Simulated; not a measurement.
Consider the ligand exchange at a B–C bond: `BC#CC` + `OC[SiH2]Br` → `BOC[SiH2]Br` + `C#CC`.

Gas-phase electronic energies from the program, PBE0-D4/def2-TZVP geometries. CCSD(T)/CBS is the MP2 limit (def2-TZVPP, def2-QZVPP) plus CCSD(T) − MP2 in def2-TZVPP, frozen cores. This one scheme is used for every species. DFT in def2-TZVPP. For Br outer-core shells are correlated without core-valence functions, which leaves a few kJ/mol of doubt a bond. Scalar relativity is left out up to krypton. One conformer a species, not always the lowest.

```tsv
level	ΔE (kJ/mol)
r2SCAN-D4	-77.5
PBE0-D4	-78.2
PBE	-72.4
PBE0	-75.9
MP2/def2-TZVPP	-90.2
SCS-MP2/def2-TZVPP	-91.6
CCSD/def2-TZVPP	-91.7
MP2/def2-QZVPP	-89.5
```

Task: What does CCSD(T)/CBS give? (An estimate is asked.)

Result: the program gave: -89.7 kJ/mol. The listed levels differ from it by 12.2, 11.5, 17.3, 13.8, -0.5, -1.9, -2.0, 0.2 kJ/mol.

Largest T1 diagnostic among the species: 0.013.

The D4 term adds −3.8 kJ/mol with B3LYP and −2.2 kJ/mol with PBE0; it sums over pairs of atoms, weighted by their polarisabilities, and B3LYP, whose exchange is more repulsive, gets the larger term. From PBE to PBE0 (25 % exact exchange), in def2-TZVPP and without D4, ΔE moves by −3.5 kJ/mol.

B3LYP here is the variant with VWN-RPA as its local correlation; programs differ in this.

CCSD(T)/CBS has its own doubt, a few kJ/mol and more with outer-core shells, so smaller differences from it don't rank the levels.

Wall-clock times of runs on species here (7 to 11 atoms): PBE0-D4/def2-TZVPP single point (4 runs), 0.75 to 2.8 s each; MP2/def2-QZVPP single point (3 runs), 6 to 19 s each; PBE0-D4/def2-TZVP relaxation (4 runs), 4.9 to 24 s each; CCSD(T)/def2-TZVPP single point (4 runs), 7 s to 2 min each. They ran on 2 to 4 threads of AMD EPYC 9R45 or Arm Neoverse V1. The hosts were shared, so the times are rough. The program was a development build.
